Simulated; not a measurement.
Reaction (isomerisation): `C/C(O)=C/Br` → `O/C=C\CBr`

Calculated with an electronic-structure code (gas phase, PBE0-D4/def2-TZVP geometries, no zero-point term in ΔE). CCSD(T)/CBS adds triple-zeta CCSD(T) − MP2 to the extrapolated MP2 energy (def2 sets, frozen cores). Double bonds are as drawn, so ΔE can hold a change between cis and trans. DFT in def2-TZVPP. For Br outer-core shells are correlated without core-valence functions, which leaves a few kJ/mol of doubt a bond. Scalar relativity is left out up to krypton. Each species was taken in one conformer, which may not be the lowest.

(1) Is it downhill or uphill in electronic energy at CCSD(T)/CBS, and by how much? (Estimate.)

(2) What do these levels give: PBE-D4, PBE0-D4, ωB97X-V, ωB97M-V, B2PLYP, r2SCAN, PBE0, HF/def2-TZVPP, MP2/def2-TZVPP, SCS-MP2/def2-TZVPP, MP2/def2-QZVPP, MP2/CBS(def2)? (Best estimate.)

Largest T1 diagnostic among the species: 0.011.

## Answers

(1) The calculation gave: Uphill: ΔE = +6.0 kcal/mol.

(2) The program gave: PBE-D4 6.4, PBE0-D4 6.6, ωB97X-V 6.5, ωB97M-V 6.4, B2PLYP 5.7, r2SCAN 6.7, PBE0 6.5, HF/def2-TZVPP 4.1, MP2/def2-TZVPP 6.9, SCS-MP2/def2-TZVPP 6.0, MP2/def2-QZVPP 6.8, MP2/CBS(def2) 6.7 kcal/mol.

In def2-TZVPP, CCSD(T) changes the Hartree–Fock value by +2.1 kcal/mol (the triples alone add +0.4 kcal/mol) and MP2 changes it by +2.8 kcal/mol.

Wall times of runs on species here (10 atoms): PBE-D4/def2-TZVPP single point (2 runs), 2.6 to 2.7 s each; B97M-V/def2-TZVPP single point, 10 s; MP2/def2-QZVPP single point (2 runs), 27 to 29 s each; CCSD(T)/def2-TZVPP single point (2 runs), 3.9 to 4.5 min each. They ran on 4 threads of Arm Neoverse V1. The hosts were shared, so the times are rough. The program was a development build.
